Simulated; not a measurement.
Reaction (formal exchange of groups at a C–C bond): `BCC(C)O` + BH₃ → `BCC(B)O` + CH₄

Isolated molecules relaxed with PBE0-D4/def2-TZVP; ΔE leaves out vibrations. CBS: MP2 limit from def2 TZ/QZ plus the TZ coupled-cluster correction, frozen cores. This one scheme is used for every species. DFT in def2-TZVPP. B3LYP here is the variant with VWN-RPA as its local correlation; programs differ in this. One conformer a species, not always the lowest.

| level | ΔE (kJ/mol) | difference from CCSD(T)/CBS |
| --- | --- | --- |
| PBE-D4 | -45.7 | -14.6 |
| r2SCAN-D4 | -41.6 | -10.5 |
| PBE0-D4 | -39.3 | -8.2 |
| B3LYP-D4 | -36.6 | -5.5 |
| ωB97X-V | -31.0 | 0.1 |
| ωB97M-V | -34.7 | -3.6 |
| B2PLYP | -34.0 | -2.9 |
| PBE | -46.3 | -15.2 |
| r2SCAN | -41.8 | -10.7 |
| PBE0 | -39.8 | -8.7 |
| B3LYP | -37.3 | -6.2 |
| HF/def2-TZVPP | -17.3 | 13.8 |
| MP2/def2-TZVPP | -30.0 | 1.1 |
| SCS-MP2/def2-TZVPP | -25.7 | 5.4 |
| CCSD/def2-TZVPP | -27.7 | 3.4 |
| CCSD(T)/def2-TZVPP | -30.0 | 1.1 |
| HF/def2-QZVPP | -17.2 | 13.9 |
| MP2/def2-QZVPP | -30.6 | 0.5 |
| SCS-MP2/def2-QZVPP | -26.4 | 4.7 |
| HF/CBS(def2) | -17.2 | 13.9 |
| MP2/CBS(def2) | -31.1 | 0.0 |
| CCSD/CBS(def2) | -28.9 | 2.2 |
| CCSD(T)/CBS | -31.1 | 0 |

Largest T1 diagnostic among the species: 0.011.

In def2-TZVPP, CCSD(T) changes the Hartree–Fock value by −12.7 kJ/mol (the triples alone add −2.2 kJ/mol) and MP2 changes it by −12.7 kJ/mol. From PBE to PBE0 (25 % exact exchange), in def2-TZVPP and without D4, ΔE moves by +6.5 kJ/mol.

CCSD(T)/CBS has its own doubt, a few kJ/mol and more with outer-core shells, so smaller differences from it don't rank the levels.

Wall times of runs on species here (4 to 14 atoms): B97M-V/def2-TZVPP single point (2 runs), 1 to 1.1 s each on 2 threads; r2SCAN-D4/def2-TZVPP single point (4 runs), 0.6 to 3.9 s each on 2 to 4 threads; CCSD(T)/def2-QZVPP single point (2 runs), 4.6 to 4.8 s each on 2 threads; CCSD(T)/def2-TZVPP single point (4 runs), 0.55 s to 2.8 min each on 2 to 4 threads. They ran on AMD EPYC 7B13 or Arm Neoverse V2 (where recorded). Some hosts were shared with other jobs. The program was a development build.
